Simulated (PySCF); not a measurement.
A species of formula C7H9O2P has this rotational fingerprint, computed with PBE0/pcSseg-1 in PySCF (dipole) on a GFN2-xTB geometry, gas phase:

- Rotational constants: A = 1384, B = 873.6, C = 773.0 MHz
- Dipole components: |μa| = 0.91 D, |μb| = 0.20 D, |μc| = 1.61 D
- Inertial defect: -289.99 u·Å²
- κ: -0.67

Question: Which candidate fits, each taken in the one conformer that was computed?
A. `[CH2:1]=[CH:2][C:3]1=[C:4]([CH3:5])[P@:6]1(=[O:7])[C:8]([CH3:9])=[O:10]` with C1–C2–C3–C4 -178°, C4–P6–C8–C9 156°
B. `[CH2:1]=[CH:2][P@@:3]([CH3:4])(=[O:5])[c:6]1[cH:7][cH:8][cH:9][o:10]1` with C1–C2–P3–C4 -126°, C2–P3–C6–C7 -122°
C. `[CH:1]#[C:2][P@:3](=[O:4])([C:5]([CH3:6])=[O:7])[CH:8]1[CH2:9][CH2:10]1` with C2–P3–C5–C6 107°, C2–P3–C8–C9 -85°
D. `[CH3:1][C@@H:2]1[CH2:3][P@:4]1(=[O:5])[c:6]1[cH:7][cH:8][cH:9][o:10]1` with C3–P4–C6–C7 158°
E. `[CH:1]#[C:2][P:3]([CH2:4][CH:5]=[CH2:6])[C:7](=[O:8])[O:9][CH3:10]` with C2–P3–C4–C5 -70°, P3–C4–C5–C6 -112°, C2–P3–C7–O8 -121°, P3–C7–O9–C10 178°

Answer: A. It is C=CC1=C(C)[P@]1(=O)C(C)=O, an asymmetric top, point group C1. The candidates at the same level (rigid rotor, commonest isotopes):

| SMILES | A (MHz) | B (MHz) | C (MHz) | μa (D) | μb (D) | μc (D) | Δ (u·Å²) | point group | rotor |
| --- | --- | --- | --- | --- | --- | --- | --- | --- | --- |
| C#C[P@](=O)(C(C)=O)C1CC1 | 1417 | 1010 | 818.8 | 0.03 | 0.78 | 1.22 | -239.95 | C1 | asymmetric top |
| C#CP(CC=C)C(=O)OC | 2052 | 692.4 | 563.9 | 1.15 | 1.12 | 0.45 | -79.94 | C1 | asymmetric top |
| C=CC1=C(C)[P@]1(=O)C(C)=O | 1384 | 873.6 | 773.0 | 0.91 | 0.20 | 1.61 | -289.99 | C1 | asymmetric top |
| C[C@@H]1C[P@]1(=O)c1ccco1 | 1987 | 944.0 | 718.3 | 1.99 | 3.56 | 0.29 | -86.11 | C1 | asymmetric top |
| C=C[P@@](C)(=O)c1ccco1 | 2065 | 789.5 | 775.7 | 1.76 | 2.00 | 2.27 | -233.33 | C1 | near-prolate asymmetric top |

`C=C[P@@](C)(=O)c1ccco1` has A 49 % too high; `C#CP(CC=C)C(=O)OC` has A 48 % too high; `C#C[P@](=O)(C(C)=O)C1CC1` has B 16 % too high; `C[C@@H]1C[P@]1(=O)c1ccco1` has A 44 % too high. No structure here is proved a minimum.

Time and hardware: 5 timed runs behind this (PBE0/pcSseg-1 NMR shielding; inputs of 19 atoms) took 48 s to 2.1 min of wall time each (median 1.7 min), on one thread of Arm Neoverse V1 or Intel Xeon Platinum 8375C (where recorded). Some hosts were shared with other jobs, which can slow a run.
